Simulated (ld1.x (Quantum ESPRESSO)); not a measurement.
**Th (Z = 90): RRKJ pseudisation with PBE, fully relativistic reference atom.**

ld1.x (Quantum ESPRESSO) 7.5 was run on this input:

```
&input
   title='Th', zed=90., rel=2, dft='PBE', iswitch=3,
   config='[Rn] 5f0 6d2 7s2 7p0', rel_dist='average',
   nld=7, rlderiv=3.25, eminld=-5.0, emaxld=5.0, deld=0.02
 /
 &inputp
   pseudotype=2, tm=.false., lloc=0,
   nlcc=.true., new_core_ps=.true., rcore=1.40,
   file_pseudopw='Th.UPF', file_wfcaegen='ae.wfc', file_wfcncgen='nc.wfc', file_beta='beta', file_chi='chi'
 /
4
6P  2  1   6.00   0.00  2.00  2.00  0.0
6D  3  2   2.00   0.00  3.00  3.00  0.0
5F  4  3   0.00   0.00  1.55  1.55  0.0
6S  1  0   2.00   0.00  2.05  2.05  0.0
 &test
   configts(1)='5f0 6s2 6p6 6d2 7s2 7p0'
 /
```

Command:

```bash
ld1.x < Th.in > Th.out
```

Output (shortened: banner, matrices, multipoles, cross overlaps and the repeated all-electron block are left out):

```
[... start of the log left out ...]
     ------------------------ End of All-electron run ------------------------

     --------------------- Generating NC pseudopotential ---------------------

      Generating local pot.: lloc=0, matching radius rcloc =   2.0500

      Computing core charge for nlcc:

       r > 1.40 : true rho core
      Core charge pseudized with two Bessel functions
      Integrated core pseudo-charge :  21.36

     Fully relativistic calculation: |psi|^2

     Wfc 6P LC norm =  0.99978652 SC norm =  0.00021342 missing  0.00000006

     Wfc 6P LC norm =  0.99983203 SC norm =  0.00016753 missing  0.00000044

     Wfc 6D LC norm =  0.99993146 SC norm =  0.00006850 missing  0.00000004

     Wfc 6D LC norm =  0.99993875 SC norm =  0.00005729 missing  0.00000396

     Wfc 5F LC norm =  0.99974940 SC norm =  0.00025060 missing  0.00000000

     Wfc 5F LC norm =  0.99976122 SC norm =  0.00023800 missing  0.00000078

      Wfc   6P  rcut= 2.014  Estimated cut-off energy=       44.32 Ry
     l=   1 Node at 0.20965129
      This function has    1 nodes for 0 < r <    2.014

 %%%%%%%%%%%%%%%%%%%%%%%%%%%%%%%%%%%%%%%%%%%%%%%%%%%%%%%%%%%%%%%%%%%%%%%%%%%%%%
     Error in routine compute_phi (1):
     phi has nodes before r_c
 %%%%%%%%%%%%%%%%%%%%%%%%%%%%%%%%%%%%%%%%%%%%%%%%%%%%%%%%%%%%%%%%%%%%%%%%%%%%%%

     stopping ...
```

The run stopped because the RRKJ expansion in Bessel functions gave a pseudo-wave with a node inside its radius.

The run took about 0.26 s on one core of a shared server CPU.
